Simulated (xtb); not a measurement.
The aim was a calculation of C4H5O3, doublet, at a GFN2-xTB geometry, atoms displaced at random by about 0.06 Å a coordinate with GFN2-xTB run with xtb.

Here is a job for xtb.
```
$ xtb mol.xyz --gfn 2 --chrg 0 --uhf 1 --ohess --iterations 3 --json

# file mol.xyz
12

C     -2.09668984     0.69445386     0.05243093
C     -1.00702747     0.11126774    -0.60352688
C     -0.63736585    -1.28731709     0.12290905
O      0.62963644    -1.01393576     0.38312245
C      1.10311007     0.10480674     0.15706557
O      2.10336901     0.62711853     0.40155514
O      0.14244826     0.88602629    -0.46149397
H     -1.91928432     1.34446315     1.00355220
H     -3.11197679     0.57264048    -0.19734251
H     -1.29938776    -0.16638590    -1.61571591
H     -1.26510968    -1.62210418     0.95666493
H     -0.71239276    -2.15296420    -0.63218167
```

It wrote (shortened):

```
          :  Broyden damping             0.4000000          :
          :  net charge                          0          :
          :  unpaired electrons                  1          :
          ...................................................

 iter      E             dE          RMSdq      gap      omega  full diag
   1    -23.3938165 -0.233938E+02  0.522E+00    4.86       0.0  T
   2    -23.4443584 -0.505420E-01  0.295E+00    3.99       1.0  T
   3    -23.4454393 -0.108089E-02  0.130E+00    4.25       1.0  T

   *** convergence criteria cannot be satisfied within 3 iterations ***

         #    Occupation            Energy/Eh            Energy/eV
      -------------------------------------------------------------
         1        2.0000           -0.8067649             -21.9532
       ...           ...                  ...                  ...
        14        2.0000           -0.5309622             -14.4482
        15        2.0000           -0.5068198             -13.7913
        16        2.0000           -0.4894775             -13.3194
        17        2.0000           -0.4735465             -12.8859
        18        2.0000           -0.4561662             -12.4129
ERROR STOP

Error termination. Backtrace:
        19        2.0000           -0.4529310             -12.3249
        20        1.0000           -0.3535172              -9.6197 (HOMO)
        21                         -0.1972089              -5.3663 (LUMO)
        22                         -0.0414556              -1.1281
        23                          0.0238606               0.6493
        24                          0.0458073               1.2465
        25                          0.0542066               1.4750
       ...                                ...                  ...
        33                          0.8899796              24.2176
      -------------------------------------------------------------
                  HL-Gap            0.1563083 Eh            4.2534 eV
             Fermi-level           -0.3392936 Eh           -9.2326 eV

########################################################################
[ERROR] Program stopped due to fatal error
-3- Single point calculation terminated
-2- xtb_calculator_singlepoint: Electronic structure method terminated
-1- scf: Self consistent charge iterator did not converge
########################################################################

abnormal termination of xtb
```

Question: Find the mistake and give the fix.

Answer: --iterations 3 is too few SCF cycles. The run doesn't converge: `-1- scf: Self consistent charge iterator did not converge`. Mend: leave the default.
```diff
-$ xtb mol.xyz --gfn 2 --chrg 0 --uhf 1 --ohess --iterations 3 --json
+$ xtb mol.xyz --gfn 2 --chrg 0 --uhf 1 --ohess --json
```
The mended run converges and, as --ohess asks, optimises the geometry, ending at a total energy of -23.25498 Eh. (The E column of the SCF iterations is the electronic energy alone, without the repulsion term.)
